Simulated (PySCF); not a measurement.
H2BN, SMILES `B[N]` (charge 0, multiplicity 3)

Level of theory: B3LYP-D3(BJ)/def2-TZVP (PySCF).

- highest occupied spin orbital: -8.09 eV
- dipole moment: 0.284 e·Å
- total energy: -80.7091 Ha
- cost: very roughly 15 core-seconds

Bonded distances (Å): B1–N2 1.447, B1–H3 1.196, B1–H4 1.196. Bond angles (°): N2–B1–H3 119.5, N2–B1–H4 119.5, H3–B1–H4 121.0.
Charge 0, spin multiplicity 3.
